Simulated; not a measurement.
Consider the ligand exchange at a Zn–F bond: `[F][Zn][O][SiH3]` + NH₃ → `[NH2][Zn][O][SiH3]` + H–F.

Program: an electronic-structure code. Geometries: PBE0-D4/def2-TZVP. ΔE: electronic, gas phase. CBS: MP2 limit from def2 TZ/QZ plus the TZ coupled-cluster correction, frozen cores. This one scheme is used for every species. DFT in def2-TZVPP. Scalar relativity is left out up to krypton. Each species was taken in one conformer, which may not be the lowest.

| level | ΔE (kJ/mol) |
| --- | --- |
| PBE-QIDH | 45.3 |
| r2SCAN0 | 49.2 |
| HF/CBS(def2) | 75.6 |
| CCSD/CBS(def2) | 51.5 |

Task: What does CCSD(T)/CBS give? (Best estimate.)

Result: Computed: +48.1 kJ/mol. The listed levels differ from it by -2.8, 1.1, 27.5, 3.4 kJ/mol.

Largest T1 diagnostic among the species: 0.017.

Leaving LDA and LC-ωPBE aside and taking each functional with its dispersion term where it has one, the values, not all of them listed here, spread over 13.6 kJ/mol, from PBE-D4 to B97M-V. LDA lies −13.4 kJ/mol from PBE without D4. At CCSD(T), def2-SVP lies +15.3 kJ/mol from the extrapolated value and def2-TZVPP −3.4 kJ/mol.

Wall-clock times of runs on species here (2 to 9 atoms): CCSD(T)/def2-SVP single point (2 runs), 0.15 to 0.51 s each on 2 threads; PBE0-D4/def2-TZVP vibrational analysis (4 runs), 1.2 s to 1.9 min each on 2 to 4 threads. They ran on AMD EPYC 7R13 or Arm Neoverse V1 (where recorded). Some hosts were shared, so the times are rough. The program was a development build.
